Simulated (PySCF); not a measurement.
Isomers of CH11FSi4 side by side.

PySCF, CAM-B3LYP/def2-SVPD, density fitting, gas phase; each molecule at its own GFN2-xTB geometry, one conformer. Singlet excitations by full TDDFT with frozen cores and triplets by Tamm–Dancoff TDDFT. 

Torsions of the conformers computed, which needn't be the lowest (atom-mapped SMILES):
- `[F:1][Si@@H:2]([SiH3:3])[SiH2:4][CH2:5][SiH3:6]`: F1–Si2–Si4–C5 -44°, Si2–Si4–C5–Si6 -58°
- `[CH3:1][Si@H:2]([F:3])[SiH:4]([SiH3:5])[SiH3:6]`: C1–Si2–Si4–Si5 123°
- `[F:1][SiH2:2][SiH2:3][CH2:4][SiH2:5][SiH3:6]`: F1–Si2–Si3–C4 41°, Si2–Si3–C4–Si5 56°, Si3–C4–Si5–Si6 59°
- `[F:1][CH2:2][SiH2:3][SiH2:4][SiH2:5][SiH3:6]`: F1–C2–Si3–Si4 -45°, C2–Si3–Si4–Si5 45°, Si3–Si4–Si5–Si6 47°
- `[F:1][SiH2:2][CH2:3][SiH:4]([SiH3:5])[SiH3:6]`: F1–Si2–C3–Si4 54°, Si2–C3–Si4–Si5 65°
- `[F:1][SiH2:2][SiH2:3][CH:4]([SiH3:5])[SiH3:6]`: F1–Si2–Si3–C4 61°, Si2–Si3–C4–Si5 63°
- `[F:1][SiH2:2][Si@H:3]([SiH3:4])[CH2:5][SiH3:6]`: F1–Si2–Si3–Si4 -22°, Si2–Si3–C5–Si6 -176°
- `[F:1][CH2:2][Si@@H:3]([SiH3:4])[SiH2:5][SiH3:6]`: F1–C2–Si3–Si4 -67°, C2–Si3–Si5–Si6 -64°

Reference: `F[Si@@H]([SiH3])[SiH2]C[SiH3]`, with HOMO energy -9.38 eV, LUMO energy -0.21 eV, lowest singlet excitation 5.72 eV, lowest triplet excitation 5.06 eV, mean polarisability 123.4 au and dipole moment 1.37 D.

Changes against it:

```tsv
molecule	Δ electronic energy (kcal/mol)	Δ HOMO energy (eV)	Δ LUMO energy (eV)	Δ lowest singlet excitation (eV)	Δ lowest triplet excitation (eV)	Δ mean polarisability (au)	Δ dipole moment (D)
F[SiH2]C[SiH]([SiH3])[SiH3]	-5.6	-0.08	+0.63	+1.03	+0.78	+0.5	+0.61
F[SiH2][SiH2]C([SiH3])[SiH3]	-0.7	-0.48	+0.31	+0.77	+0.65	-4.8	+0.55
F[SiH2][Si@H]([SiH3])C[SiH3]	-0.1	+0.04	0.00	+0.20	+0.10	+1.1	+0.70
FC[Si@@H]([SiH3])[SiH2][SiH3]	+44.3	+0.05	+0.49	+0.75	+0.63	+7.4	+0.12
```

Rows whose labels were lost:

```
row  Δ electronic energy (kcal/mol)  Δ HOMO energy (eV)  Δ LUMO energy (eV)  Δ lowest singlet excitation (eV)  Δ lowest triplet excitation (eV)  Δ mean polarisability (au)  Δ dipole moment (D)
  P                           +44.0               -0.04               +0.64                             +1.06                             +0.86                        +6.9                 0.00
  Q                            -7.1                0.00               +0.32                             +0.46                             +0.40                        +5.2                +0.33
  R                            +0.9               -0.36               +0.27                             +0.69                             +0.60                        -1.6                +0.23
```

Question: Which row belongs to which of `C[Si@H](F)[SiH]([SiH3])[SiH3]`, `F[SiH2][SiH2]C[SiH2][SiH3]` and `FC[SiH2][SiH2][SiH2][SiH3]`?

Answer: P = `FC[SiH2][SiH2][SiH2][SiH3]`, Q = `C[Si@H](F)[SiH]([SiH3])[SiH3]` and R = `F[SiH2][SiH2]C[SiH2][SiH3]`. P and Q are told apart most clearly by the electronic energy (+44.0 against -7.1 kcal/mol); P and R are told apart most clearly by the electronic energy (+44.0 against +0.9 kcal/mol); Q and R are told apart most clearly by the electronic energy (-7.1 against +0.9 kcal/mol).

Cost: 8 timed runs behind this (TDDFT CAM-B3LYP/def2-SVPD; inputs of 17 atoms) took 74 s to 2 min of wall time each (median 1.8 min), on one thread of various Arm Neoverse processors. The hosts were shared with other jobs, which can slow a run.
